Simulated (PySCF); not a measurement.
Isomers of C6H8FNS, one GFN2-xTB conformer each. Single-point energies are computed at PBE0/pcSseg-1 (PySCF, gas phase, no added dispersion term), electronic only.

```
                SMILES  GFN2-xTB relative energy (kJ/mol)
     N#C[C@]1(F)CCCCS1                               54.0
         CNc1c(F)csc1C                                0.0
CS/C(=C/F)[C@@H](C)C#N                              143.8
```

Conformers: `[N:1]#[C:2][C@:3]1([F:4])[CH2:5][CH2:6][CH2:7][CH2:8][S:9]1` with C2–C3–C5–C6 179°, C3–C5–C6–C7 62°, C5–C6–C7–C8 -63°, C6–C7–C8–S9 65°; `[CH3:1][NH:2][c:3]1[c:4]([F:5])[cH:6][s:7][c:8]1[CH3:9]` with C1–N2–C3–C4 32°; `[CH3:1][S:2]/[C:3](=[CH:4]/[F:5])[C@@H:6]([CH3:7])[C:8]#[N:9]` with C1–S2–C3–C4 -3°, S2–C3–C6–C7 115°.

Q: What does PBE0/pcSseg-1 give for the same structures?

A: 
```json
{"SMILES": "N#C[C@]1(F)CCCCS1", "PBE0/pcSseg-1 E (Eh)": "-785.58335", "PBE0/pcSseg-1 (kJ/mol)": "0.0", "GFN2-xTB (kJ/mol)": "54.0", "point group": "C1"}
{"SMILES": "CNc1c(F)csc1C", "PBE0/pcSseg-1 E (Eh)": "-785.57886", "PBE0/pcSseg-1 (kJ/mol)": "11.8", "GFN2-xTB (kJ/mol)": "0.0", "point group": "C1"}
{"SMILES": "CS/C(=C/F)[C@@H](C)C#N", "PBE0/pcSseg-1 E (Eh)": "-785.55002", "PBE0/pcSseg-1 (kJ/mol)": "87.5", "GFN2-xTB (kJ/mol)": "143.8", "point group": "C1"}
```

GFN2-xTB puts CNc1c(F)csc1C lowest instead; measured from each level's own lowest isomer, the values differ by up to 56.3 kJ/mol (CS/C(=C/F)[C@@H](C)C#N: 143.8 against 87.5). As drawn, the highest has a C=C bond outside aromatic rings, which the lowest lacks.

Q: Which frontier levels, dipoles and rotational constants go with these structures?

A: 
| SMILES | HOMO (eV, PBE0/pcSseg-1) | LUMO (eV) | dipole (D) | A, B, C (MHz) |
| --- | --- | --- | --- | --- |
| N#C[C@]1(F)CCCCS1 | -7.28 | -0.30 | 5.08 | 2338, 1171, 987.3 |
| CNc1c(F)csc1C | -5.66 | -0.12 | 2.15 | 1994, 1284, 794.8 |
| CS/C(=C/F)[C@@H](C)C#N | -6.58 | -0.24 | 5.11 | 2013, 917.0, 820.3 |

Timing: 3 timed runs behind this (PBE0/pcSseg-1 NMR shielding; inputs of 17 atoms) took 24 to 44 s of wall time each, on one thread of Arm Neoverse V1 (where recorded). Some hosts were shared, so the times are rough.
